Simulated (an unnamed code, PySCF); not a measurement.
Sn(H)(F)2(OMe) (CH4F2OSn), SMILES C[O][SnH]([F])[F].

Geometry optimised at B3LYP-D3(BJ)/def2-SVP. The def2 effective core potentials stand for the cores of Sn; spin–orbit coupling is left out. Other conformers were not sampled.

Vertical ionisation energy (IE) and electron affinity (EA) in eV. Rows of orbital energies are one-electron estimates. Where ΔSCF, EOM or ADC give a negative EA the extra electron is unbound and the value depends on the basis.

```json
[
 {"level": "−ε(HOMO), −ε(LUMO), PBE0/def2-TZVP (PySCF)", "IE": "8.51", "EA": "1.90"},
 {"level": "−ε(HOMO), −ε(LUMO), PBE/def2-TZVP (PySCF)", "IE": "6.90", "EA": "2.88"},
 {"level": "ΔSCF, PBE0/def2-SVPD (unnamed code), final states of multiplicity 2 and 2", "IE": "10.81", "EA": "0.09"},
 {"level": "ΔSCF, PBE/def2-SVPD (unnamed code), final states of multiplicity 2 and 2", "IE": "(withheld)", "EA": "(withheld)"}
]
```

Q: Some entries are withheld; supply them. (The exact figures need the calculation; the answer reports its results.)

A: 
- ΔSCF, PBE/def2-SVPD (unnamed code), final states of multiplicity 2 and 2, IE: 10.59
- ΔSCF, PBE/def2-SVPD (unnamed code), final states of multiplicity 2 and 2, EA: 0.24

Q: What vertical singlet–triplet gap does ΔSCF give with PBE0/def2-SVPD (unnamed code) and with PBE/def2-SVPD (unnamed code)? (Estimate from the structure and the level; the computed values follow.)

A: 5.07 and 4.80 eV (triplet above singlet where positive).
